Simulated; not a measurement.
def2 core potentials replace the inner electrons of In, Sb.

In19Sb19H44 rod of 8 cages (charge 0, multiplicity 1)

The numbers are results of PBE-D3(BJ)/def2-SVP run with an electronic-structure code, not measurements.

```yaml
HOMO: -4.77 eV
dipole_moment: 40.70 D
LUMO: -3.84 eV
HOMO–LUMO gap: 0.93 eV
vertical ionisation energy (Delta-SCF): 5.90 eV
vertical electron affinity (Delta-SCF): 2.74 eV
total_energy: -8204.5116 Ha
```

Bonds (Å): In1–Sb2 2.857, In1–Sb3 2.804, In1–Sb4 2.964, In1–H39 1.748, Sb2–In5 2.960, Sb2–In7 2.798, Sb2–H40 1.729, Sb3–In6 2.962, Sb3–In8 2.804, Sb3–In9 2.870, Sb4–In10 2.801, Sb4–In11 2.856, Sb4–H41 1.729, In5–Sb12 2.809, In5–Sb19 2.851, In5–H42 1.749, In6–Sb12 2.880, In6–H43 1.744, In6–H44 1.744, In7–Sb13 2.798, In7–Sb14 2.939, In7–Sb20 2.831, In8–Sb13 2.857, In8–Sb15 2.964, In8–H45 1.748, In9–Sb16 2.986, In9–H46 1.744, In9–H47 1.744, In10–Sb14 2.848, In10–Sb15 2.801, In10–Sb21 2.922, In11–Sb16 2.806, In11–Sb22 2.972, In11–H48 1.747, Sb12–In17 2.809, Sb12–In23 2.930, Sb13–In17 2.960, Sb13–H49 1.729, Sb14–H50 1.722, Sb14–H51 1.722, Sb15–In18 2.856, Sb15–H52 1.729, Sb16–In18 2.807, Sb16–In25 2.861, In17–Sb27 2.851, In17–H53 1.749, In18–Sb28 2.972, In18–H54 1.747, Sb19–In24 2.819, Sb19–In29 2.958, Sb19–H55 1.726, Sb20–In24 2.991, Sb20–H56 1.725, Sb20–H57 1.725, Sb21–In26 2.857, Sb21–H58 1.720, Sb21–H59 1.720, Sb22–In26 2.810, Sb22–In30 2.849, Sb22–H60 1.728, In23–Sb31 2.893, In23–H61 1.745, In23–H62 1.745, In24–Sb27 2.819, In24–H63 1.745, In25–Sb32 3.016, In25–H64 1.740, In25–H65 1.740, In26–Sb28 2.810, In26–Sb35 2.895, Sb27–In33 2.958, Sb27–H66 1.726, Sb28–In34 2.849, Sb28–H67 1.728, In29–Sb31 2.871, In29–H68 1.744, In29–H69 1.746, In30–Sb32 2.826, In30–Sb36 2.965, In30–H70 1.742, Sb31–In33 2.871, Sb31–H71 1.728, Sb32–In34 2.826, Sb32–H72 1.728, In33–H73 1.744, In33–H74 1.746, In34–Sb38 2.964, In34–H75 1.742, Sb35–In37 2.894, Sb35–H76 1.718, Sb35–H77 1.718, Sb36–In37 2.863, Sb36–H78 1.721, Sb36–H79 1.721, In37–Sb38 2.863, In37–H80 1.734, Sb38–H81 1.721, Sb38–H82 1.721. Angles (°): Sb2–In1–Sb3 109.1, Sb2–In1–Sb4 109.5, Sb2–In1–H39 112.8, Sb3–In1–Sb4 103.8, Sb3–In1–H39 120.0, Sb4–In1–H39 100.5, In1–Sb2–In5 112.9, In1–Sb2–In7 111.6, In1–Sb2–H40 106.8, In5–Sb2–In7 107.1, In5–Sb2–H40 116.2, In7–Sb2–H40 101.8, In1–Sb3–In6 104.9, In1–Sb3–In8 115.7, In1–Sb3–In9 110.4, In6–Sb3–In8 104.8, In6–Sb3–In9 110.3, In8–Sb3–In9 110.5, In1–Sb4–In10 110.5, In1–Sb4–In11 110.8, In1–Sb4–H41 116.2, In10–Sb4–In11 110.5, In10–Sb4–H41 102.1, In11–Sb4–H41 106.3, Sb2–In5–Sb12 101.1, Sb2–In5–Sb19 110.6, Sb2–In5–H42 101.4, Sb12–In5–Sb19 111.2, Sb12–In5–H42 119.4, Sb19–In5–H42 111.8, Sb3–In6–Sb12 108.6, Sb3–In6–H43 101.7, Sb3–In6–H44 101.7, Sb12–In6–H43 107.6, Sb12–In6–H44 107.6, H43–In6–H44 128.1, Sb2–In7–Sb13 110.8, Sb2–In7–Sb14 107.4, Sb2–In7–Sb20 110.8, Sb13–In7–Sb14 107.5, Sb13–In7–Sb20 110.8, Sb14–In7–Sb20 109.4, Sb3–In8–Sb13 109.1, Sb3–In8–Sb15 103.8, Sb3–In8–H45 120.0, Sb13–In8–Sb15 109.5, Sb13–In8–H45 112.8, Sb15–In8–H45 100.5, Sb3–In9–Sb16 108.5, Sb3–In9–H46 109.2, Sb3–In9–H47 109.1, Sb16–In9–H46 99.9, Sb16–In9–H47 99.8, H46–In9–H47 128.1, Sb4–In10–Sb14 108.8, Sb4–In10–Sb15 109.6, Sb4–In10–Sb21 109.3, Sb14–In10–Sb15 108.8, Sb14–In10–Sb21 110.9, Sb15–In10–Sb21 109.4, Sb4–In11–Sb16 107.8, Sb4–In11–Sb22 108.8, Sb4–In11–H48 113.5, Sb16–In11–Sb22 105.4, Sb16–In11–H48 120.3, Sb22–In11–H48 100.0, In5–Sb12–In6 113.3, In5–Sb12–In17 114.0, In5–Sb12–In23 103.9, In6–Sb12–In17 113.2, In6–Sb12–In23 107.3, In17–Sb12–In23 103.9, In7–Sb13–In8 111.6, In7–Sb13–In17 107.1, In7–Sb13–H49 101.8, In8–Sb13–In17 112.9, In8–Sb13–H49 106.8, In17–Sb13–H49 116.2, In7–Sb14–In10 112.3, In7–Sb14–H50 116.5, In7–Sb14–H51 116.5, In10–Sb14–H50 107.1, In10–Sb14–H51 107.1, H50–Sb14–H51 95.8, In8–Sb15–In10 110.5, In8–Sb15–In18 110.8, In8–Sb15–H52 116.2, In10–Sb15–In18 110.5, In10–Sb15–H52 102.1, In18–Sb15–H52 106.3, In9–Sb16–In11 106.4, In9–Sb16–In18 106.5, In9–Sb16–In25 106.7, In11–Sb16–In18 115.3, In11–Sb16–In25 110.7, In18–Sb16–In25 110.7, Sb12–In17–Sb13 101.1, Sb12–In17–Sb27 111.2, Sb12–In17–H53 119.4, Sb13–In17–Sb27 110.6, Sb13–In17–H53 101.4, Sb27–In17–H53 111.8, Sb15–In18–Sb16 107.8, Sb15–In18–Sb28 108.8, Sb15–In18–H54 113.6, Sb16–In18–Sb28 105.4, Sb16–In18–H54 120.2, Sb28–In18–H54 100.0, In5–Sb19–In24 117.6, In5–Sb19–In29 111.4, In5–Sb19–H55 105.3, In24–Sb19–In29 106.8, In24–Sb19–H55 102.9, In29–Sb19–H55 112.6, In7–Sb20–In24 116.0, In7–Sb20–H56 103.4, In7–Sb20–H57 103.4, In24–Sb20–H56 118.1, In24–Sb20–H57 118.1, H56–Sb20–H57 94.7, In10–Sb21–In26 113.4, In10–Sb21–H58 114.8, In10–Sb21–H59 114.8, In26–Sb21–H58 108.2, In26–Sb21–H59 108.2, H58–Sb21–H59 96.0, In11–Sb22–In26 113.4, In11–Sb22–In30 110.8, In11–Sb22–H60 116.3, In26–Sb22–In30 108.2, In26–Sb22–H60 102.1, In30–Sb22–H60 105.2, Sb12–In23–Sb31 101.3, Sb12–In23–H61 104.7, Sb12–In23–H62 104.8, Sb31–In23–H61 108.0, Sb31–In23–H62 108.1, H61–In23–H62 127.0, Sb19–In24–Sb20 102.2, Sb19–In24–Sb27 104.9, Sb19–In24–H63 121.3, Sb20–In24–Sb27 102.2, Sb20–In24–H63 101.3, Sb27–In24–H63 121.3, Sb16–In25–Sb32 101.6, Sb16–In25–H64 110.9, Sb16–In25–H65 110.9, Sb32–In25–H64 99.1, Sb32–In25–H65 99.1, H64–In25–H65 129.4, Sb21–In26–Sb22 106.2, Sb21–In26–Sb28 106.1, Sb21–In26–Sb35 110.6, Sb22–In26–Sb28 108.5, Sb22–In26–Sb35 112.5, Sb28–In26–Sb35 112.4, In17–Sb27–In24 117.6, In17–Sb27–In33 111.4, In17–Sb27–H66 105.3, In24–Sb27–In33 106.9, In24–Sb27–H66 102.9, In33–Sb27–H66 112.6, In18–Sb28–In26 113.5, In18–Sb28–In34 110.7, In18–Sb28–H67 116.3, In26–Sb28–In34 108.3, In26–Sb28–H67 102.1, In34–Sb28–H67 105.2, Sb19–In29–Sb31 92.6, Sb19–In29–H68 103.7, Sb19–In29–H69 103.6, Sb31–In29–H68 111.8, Sb31–In29–H69 111.8, H68–In29–H69 126.6, Sb22–In30–Sb32 102.7, Sb22–In30–Sb36 105.1, Sb22–In30–H70 117.2, Sb32–In30–Sb36 109.1, Sb32–In30–H70 120.3, Sb36–In30–H70 101.4, In23–Sb31–In29 119.1, In23–Sb31–In33 119.1, In23–Sb31–H71 100.5, In29–Sb31–In33 114.3, In29–Sb31–H71 98.5, In33–Sb31–H71 98.5, In25–Sb32–In30 112.9, In25–Sb32–In34 113.0, In25–Sb32–H72 113.3, In30–Sb32–In34 114.4, In30–Sb32–H72 101.0, In34–Sb32–H72 101.0, Sb27–In33–Sb31 92.6, Sb27–In33–H73 103.7, Sb27–In33–H74 103.6, Sb31–In33–H73 111.8, Sb31–In33–H74 111.8, H73–In33–H74 126.6, Sb28–In34–Sb32 102.7, Sb28–In34–Sb38 105.2, Sb28–In34–H75 117.2, Sb32–In34–Sb38 109.0, Sb32–In34–H75 120.3, Sb38–In34–H75 101.4, In26–Sb35–In37 119.9, In26–Sb35–H76 109.6, In26–Sb35–H77 109.6, In37–Sb35–H76 109.6, In37–Sb35–H77 109.6, H76–Sb35–H77 95.8, In30–Sb36–In37 128.0, In30–Sb36–H78 111.4, In30–Sb36–H79 110.0, In37–Sb36–H78 104.9, In37–Sb36–H79 102.4, H78–Sb36–H79 94.9, Sb35–In37–Sb36 95.6, Sb35–In37–Sb38 95.6, Sb35–In37–H80 117.1, Sb36–In37–Sb38 95.9, Sb36–In37–H80 123.0, Sb38–In37–H80 123.0, In34–Sb38–In37 128.0, In34–Sb38–H81 111.5, In34–Sb38–H82 109.9, In37–Sb38–H81 105.0, In37–Sb38–H82 102.3, H81–Sb38–H82 94.9.
